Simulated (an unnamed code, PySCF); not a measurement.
## Tl(CH3)2I in two programs

Tl(CH3)2I (singlet), relaxed with PySCF 2.14.0, RKS PBE0, Tl def2-SVP with ECP60, C def2-SVP, H def2-SVP, I def2-SVP with ECP28; non-relativistic Hamiltonian with scalar-relativistic core potentials where named; density fitting; no spin-orbit coupling:

```xyz
10

Tl    0.6354    1.1011   -0.3401
C     2.7420    0.5401   -0.4299
H     3.0776    0.6241   -1.4730
H     3.3330    1.2148    0.2037
H     2.8253   -0.4973   -0.0856
C    -0.9045    2.6443   -0.4300
H    -0.9997    2.9768   -1.4730
H    -1.8444    2.1972   -0.0857
H    -0.6161    3.4935    0.2037
I    -0.7631   -1.3225    0.0612
```

There the HOMO–LUMO gap is 5.11 eV. 

The same geometry by the unnamed code (PBE, PAW, a periodic box with 9 Å of vacuum):

```json
{"spin-orbit coupling": "without", "gap (eV)": "3.48", "largest force component (eV/Å)": "0.24"}
```

Question: What does the run with spin-orbit coupling give?

Answer: gap (eV): 3.25, largest force component (eV/Å): 0.16. It took 39 s on 2 threads of Arm Neoverse V1 (shared host), peak memory 2.7 GiB.

The spin-orbit runs use fully relativistic datasets of their own, so changes of a few hundredths of an eV needn't come from the coupling.

No frequency check is given that shows the relaxed geometry to be a minimum.

The two programs differ in functional, so their gaps don't test each other.
